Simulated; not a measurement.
Reactions of `[SiH3][CH2][InH2]`.

Gas-phase electronic energies from the program, PBE0-D4/def2-TZVP geometries. CBS: MP2 limit from def2 TZ/QZ plus the TZ coupled-cluster correction, frozen cores. This one scheme is used for every species. Elements past krypton have def2 core potentials. For Br, I, In outer-core shells are correlated without core-valence functions, which leaves a few kJ/mol of doubt a bond. Scalar relativity is left out up to krypton. One conformer a species, not always the lowest.

Order these by ΔE at CCSD(T)/CBS, lowest first. (Estimate.)
A. `[SiH3][CH2][InH2]` + H₂S → `[SH][InH2]` + `C[SiH3]`
B. `[SiH3][CH2][InH2]` + `O[SiH](F)F` → `F[SiH](F)O[SiH3]` + `[CH3][InH2]`
C. `[SiH3][CH2][InH2]` + ethanol → `CC[O][InH2]` + `C[SiH3]`
D. `[SiH3][CH2][InH2]` + HI → `[InH2][I]` + `C[SiH3]`
E. `[SiH3][CH2][InH2]` + `B[SiH2][SiH3]` → `B[SiH2][SiH2][SiH3]` + `[CH3][InH2]`
F. `[SiH3][CH2][InH2]` + `C[SiH2]F` → `F[SiH2]CC[SiH3]` + `[InH3]`
G. `[SiH3][CH2][InH2]` + `OB(O)Br` → `OB(Br)O[SiH3]` + `[CH3][InH2]`

D (-168.6 kJ/mol), A (-109.7 kJ/mol), B (-90.7 kJ/mol), G (-78.7 kJ/mol), C (-45.6 kJ/mol), E (+3.8 kJ/mol), F (+65.3 kJ/mol).

Largest T1 diagnostic: 0.016, for `CC[O][InH2]`.

Wall-clock times of runs on species here: PBE0-D4/def2-TZVP vibrational analysis (18 runs), 2.9 s to 5.3 min each. They ran on 2 to 4 threads of various AMD EPYC, Arm Neoverse and Intel Xeon processors (where recorded), plus one NVIDIA H100 GPU for one of the runs. Some shared hosts and GPUs; development build.
